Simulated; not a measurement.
CH8Si3 (`[SiH3]C1[SiH2][SiH2]1`). Total charge 0; spin multiplicity 1.

```tsv
atom	x (Å)	y (Å)	z (Å)
Si1	1.688	-0.369	0.121
C2	-0.024	-0.505	-0.585
Si3	-1.108	0.957	-0.457
Si4	-1.350	-1.286	0.635
H5	2.120	-1.652	0.741
H6	2.683	-0.021	-0.931
H7	1.703	0.684	1.171
H8	-0.053	-0.981	-1.566
H9	-1.843	1.382	-1.671
H10	-0.678	2.085	0.393
H11	-0.826	-0.494	1.835
H12	-2.311	0.199	0.315
```

Problem. List the harmonic frequencies (cm⁻¹, unscaled) at PBE0-D4/def2-TZVP. (Best estimate.)

Solution. The calculation gave: 102, 162, 184, 290, 376, 480, 545, 581, 637, 655, 675, 732, 832, 873, 885, 924, 932, 949, 963, 971, 1082, 1275, 1654, 2001, 2204, 2209, 2223, 2251, 2282, 3124.

Problem. Is this a minimum?

Solution. Yes, all 30 modes are real.

Problem. Give the ideal-gas thermochemistry at 298.15 K and 1 bar (rigid rotor, harmonic oscillator; point group C1, symmetry number 1).

Solution. Zero-point energy 197.7 kJ/mol; H(298) − E = 218.8 kJ/mol; entropy 343.7 J/(mol·K), of which translation 166.8, rotation 113.9, vibration 62.9; G(298) − E = 116.3 kJ/mol.

Wall times of runs on this molecule (12 atoms): PBE0-D4/def2-TZVP relaxation, 38 s; PBE0-D4/def2-TZVP vibrational analysis, 2.2 min. They ran on 4 threads of Arm Neoverse V2. The hosts were shared with other jobs. The program was a development build.
